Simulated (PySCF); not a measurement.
Job file and geometry (Å, from GFN2-xTB) of an NMR shielding run on SMILES CC#[N+][B-](C)(C)Br, C4H9BBrN, GIAO PBE0/pcSseg-1 NMR shielding, non-relativistic, gas phase in PySCF 2.14.0, density-fitted response routines; density fitting, a coarse starting grid and PySCF grid level 2 are the driver's defaults:

```
$ OMP_NUM_THREADS=1 python probes_run.py task.json out

{"job": {"kind": "nmr", "xc": "PBE0", "basis": "pcSseg-1"}, "charge": 0, "multiplicity": 1}
C      3.051808    -0.367612     0.000897
C      1.639771    -0.205307     0.051819
N      0.499441    -0.077714     0.113006
B     -0.962899     0.062826     0.350869
C     -1.723505    -1.118807    -0.455971
C     -1.399361     1.573081    -0.042423
Br    -1.055481    -0.236561     2.370153
H      3.424051    -0.563324     1.007311
H      3.516323     0.540086    -0.384452
H      3.305926    -1.207254    -0.646060
H     -1.574141    -1.031919    -1.531450
H     -2.795220    -1.072922    -0.274088
H     -1.387600    -2.110536    -0.154467
H     -1.235404     1.775568    -1.100166
H     -2.458393     1.725267     0.156072
H     -0.852916     2.324071     0.527538
```

Question: Write the output of this run.

Answer: 
```
coarse grid: 60600 points
cycle   1  E = -2810.6437037444  dE = -4.553e-01  |g| = 8.699e-01  |ddm| = 3.588e+00
cycle   2  E = -2810.4660986040  dE =  1.776e-01  |g| = 1.097e+00  |ddm| = 1.417e+00
cycle   3  E = -2810.7061049884  dE = -2.400e-01  |g| = 4.488e-01  |ddm| = 1.057e+00
cycle   4  E = -2810.7458159801  dE = -3.971e-02  |g| = 1.279e-01  |ddm| = 2.958e-01
cycle   5  E = -2810.7493280037  dE = -3.512e-03  |g| = 2.240e-02  |ddm| = 9.803e-02
cycle   6  E = -2810.7494335977  dE = -1.056e-04  |g| = 4.737e-03  |ddm| = 2.283e-02
cycle   7  E = -2810.7494385338  dE = -4.936e-06  |g| = 1.627e-03  |ddm| = 5.499e-03
final grid: 128456 points
cycle   8  E = -2810.7494430921  dE =  5.218e-07  |g| = 2.210e-03  |ddm| = 3.744e-03
cycle   9  E = -2810.7494403602  dE =  2.732e-06  |g| = 4.114e-03  |ddm| = 5.127e-03
cycle  10  E = -2810.7494441433  dE = -3.783e-06  |g| = 8.299e-04  |ddm| = 3.103e-03
cycle  11  E = -2810.7494442867  dE = -1.434e-07  |g| = 3.851e-05  |ddm| = 5.507e-04
cycle  12  E = -2810.7494442871  dE = -4.161e-10  |g| = 7.439e-06  |ddm| = 5.351e-05
converged SCF energy = -2810.7494442871

GIAO shielding tensors (ppm)
atom      isotropic    diamagn.    paramagn.     s11        s22        s33       span
  0 C      185.217     248.757     -63.540    176.693    177.770    201.186     24.493
  1 C       62.579     275.172    -212.593    -20.514    -15.128    223.378    243.892
  2 N       33.086     332.602    -299.515   -128.222   -124.093    351.574    479.796
  3 B      113.526     181.774     -68.248     98.991    118.945    122.641     23.650
  4 C      172.926     250.375     -77.448    161.087    168.894    188.798     27.711
  5 C      172.884     250.392     -77.508    161.079    168.831    188.741     27.662
  6 Br    2468.946    3125.817    -656.871   2110.152   2402.243   2894.444    784.292
  7 H       29.152      26.514       2.638     24.046     27.634     35.776     11.731
  8 H       29.281      26.901       2.380     24.099     27.055     36.688     12.589
  9 H       29.281      26.902       2.379     24.099     27.058     36.686     12.587
 10 H       31.799      31.705       0.094     27.856     28.827     38.715     10.859
 11 H       31.198      29.951       1.248     27.428     28.935     37.233      9.804
 12 H       31.399      31.234       0.165     27.479     29.977     36.740      9.262
 13 H       31.794      31.700       0.094     27.851     28.825     38.706     10.855
 14 H       31.192      29.946       1.246     27.423     28.930     37.222      9.798
 15 H       31.394      31.229       0.165     27.474     29.977     36.730      9.256
```

Relativistic effects, spin–orbit coupling among them, are left out; they matter for Br and for the light atoms bonded to it.

Size and cost of the density-fitted run: 188 basis functions, 31 s wall time on 1 thread of an Arm Neoverse V1, shared host; peak memory 0.98 GiB.
